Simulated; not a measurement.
Reactions of CH₆AlNO (`[CH3][Al]([NH2])[OH]`).

Computed with an electronic-structure code on PBE0-D4/def2-TZVP structures; ΔE is electronic, products minus reactants. CCSD(T)/CBS adds triple-zeta CCSD(T) − MP2 to the extrapolated MP2 energy (def2 sets, frozen cores). This one scheme is used for every species. Functionals use def2-TZVPP. B3LYP here is the variant with VWN-RPA as its local correlation; programs differ in this. For Br, Ge outer-core shells are correlated without core-valence functions, which leaves a few kJ/mol of doubt a bond. Scalar relativity is left out up to krypton. Each species was taken in one conformer, which may not be the lowest.

| reaction | B3LYP-D4 (kcal/mol) | HF/CBS(def2) (kcal/mol) |
| --- | --- | --- |
| `[CH3][Al]([NH2])[OH]` + H₂ → `[NH2][AlH][OH]` + CH₄ | -6.4 | -11.6 |
| `[CH3][Al]([NH2])[OH]` + H₂S → `[CH3][Al]([NH2])[SH]` + H₂O | 5.8 | 7.0 |
| `[CH3][Al]([NH2])[OH]` + H₂S → `[NH2][Al]([OH])[SH]` + CH₄ | -27.1 | -28.7 |
| `[CH3][Al]([NH2])[OH]` + `C[CH2][GeH2][CH3]` → `C[CH2][Al]([NH2])[OH]` + `[CH3][GeH2][CH3]` | 1.9 | 1.5 |
| `[CH3][Al]([NH2])[OH]` + HBr → `[CH3][Al]([OH])[Br]` + NH₃ | -19.1 | -21.1 |

Q: Give the CCSD(T)/CBS values in the same order. (Best estimate.)

A: The calculation gave: -5.6, 4.4, -27.3, 2.4, -19.9 kcal/mol.

Largest T1 diagnostic: 0.011, for `[NH2][AlH][OH]`.

Wall-clock times of runs on species here (2 to 14 atoms): PBE0-D4/def2-TZVPP single point (14 runs), 0.05 to 5.5 s each; PBE0-D4/def2-TZVP vibrational analysis (14 runs), 0.15 s to 4.2 min each. They ran on 2 to 4 threads of AMD EPYC 7R13 or Arm Neoverse V2 (where recorded). Some hosts were shared, so the times are rough. The program was a development build.
